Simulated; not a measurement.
All-electron atom: Cn in [Rn] 5f14 6d10 7s2 (a chosen configuration; the ground configuration is not known).

Calculated with a radial shooting solver on a logarithmic mesh with Libxc functionals: scalar-relativistic Kohn-Sham, PBEsol, spin-unpolarised, spherical densities, finite nucleus; Fermi nuclear charge, rms radius 6.07 fm (estimated from 0.836 A^(1/3) + 0.57 fm).

Energy parts (hartree):
total: -46898.6863
kinetic: 62046.3832
electron-nucleus: -124991.8034
Hartree: 16719.2077
exchange-correlation: -672.4738

Orbitals (lengths in bohr, moments of r in powers of bohr):
orbital,occ.,eigenvalue (hartree),<r>,<r^4>
1s,2,-7059.067,0.009812,6.229e-08
2s,2,-1436.786,0.04120,7.579e-06
2p,6,-1079.848,0.04156,9.216e-06
3s,2,-384.8008,0.1076,0.0002702
3p,6,-289.5810,0.1173,0.0004017
3d,10,-231.6777,0.1083,0.0003246
4s,2,-109.6430,0.2295,0.005044
4p,6,-78.83412,0.2578,0.008216
4d,10,-56.81106,0.2663,0.01001
4f,14,-36.35619,0.2528,0.009100
5s,2,-28.25273,0.4530,0.07294
5p,6,-17.99511,0.5246,0.1339
5d,10,-9.98457,0.5921,0.2304
5f,14,-2.66517,0.7095,0.5750
6s,2,-4.98859,0.9270,1.284
6p,6,-2.24940,1.166,3.390
6d,10,-0.29858,1.751,24.18
7s,2,-0.34244,2.452,74.82

The highest occupied level is 6d at -8.125 eV. The density falls to 0.001 e/bohr^3 at r = 4.28 bohr.

Time and hardware: the calculation behind this needed 0.26 s of wall time on one thread (processor not recorded).
